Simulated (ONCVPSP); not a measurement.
An odd input for ONCVPSP 4.0.1 (actinium (Ac))

Command:

```bash
oncvpspnr.x < Ac.dat > Ac.out
```

Input:

```
# ATOM AND REFERENCE CONFIGURATION
# atsym  z   nc   nv     iexc    psfile
  Ac 89.00   13    4        4      upf
#
#   n    l    f
    1    0    2.00
    2    0    2.00
    2    1    6.00
    3    0    2.00
    3    1    6.00
    3    2   10.00
    4    0    2.00
    4    1    6.00
    4    2   10.00
    4    3   14.00
    5    0    2.00
    5    1    6.00
    5    2   10.00
    6    0    2.00
    6    1    6.00
    6    2    1.50
    7    0    1.50
#
# PSEUDOPOTENTIAL AND OPTIMIZATION
# lmax
    3
#
#   l,   rc,      ep,       ncon, nbas, qcut
    0    3.25    0.00    4    9    3.70
    1    3.05    0.00    4    9    4.40
    2    3.35    0.00    4    8    3.70
    3    3.35    0.08    4    3    3.00
#
# LOCAL POTENTIAL
# lloc, lpopt,  rc(5),   dvloc0
    4    5    2.60    4.00
#
# VANDERBILT-KLEINMAN-BYLANDER PROJECTORs
# l, nproj, debl
    0    2    1.20
    1    2    1.00
    2    2    3.30
    3    3    0.70
#
# MODEL CORE CHARGE
# icmod, fcfact, rcfact
    0    0.00    0.00
#
# LOG DERIVATIVE ANALYSIS
# epsh1, epsh2, depsh
   -3.00    5.00    0.02
#
# OUTPUT GRID
# rlmax, drl
    6.00    0.01
#
# TEST CONFIGURATIONS
# ncnf
    4
# nvcnf
#   n    l    f
    4
    6    0    2.00
    6    1    6.00
    6    2    1.00
    7    0    2.00
#
    4
    6    0    2.00
    6    1    6.00
    6    2    1.00
    7    0    1.00
#
    4
    6    0    2.00
    6    1    6.00
    6    2    1.00
    7    0    0.00
#
    5
    6    0    2.00
    6    1    6.00
    6    2    0.00
    7    0    2.00
    5    3    1.00
#
```

This is an input that runs to its end, with one change: nbas of l = 3 set to 3. The unchanged file is no sound one. Note: no bound ghost flagged; GHOST(+) flagged for f at 58.5 eV.

Problem. How does the run end?

Solution. The program refuses the input: "test_data: must have ncon+2 <= nbas <= ncon+5, l= 3". (oncvpspnr.x prints a scalar-relativistic banner.)

```
ONCVPSP  (Optimized Norm-Conservinng Vanderbilt PSeudopotential)
scalar-relativistic version 4.0.1

test_data: must have ncon+2 <= nbas <= ncon+5, l=   3
ERROR: test_data found   1 ERROR; stopping
```
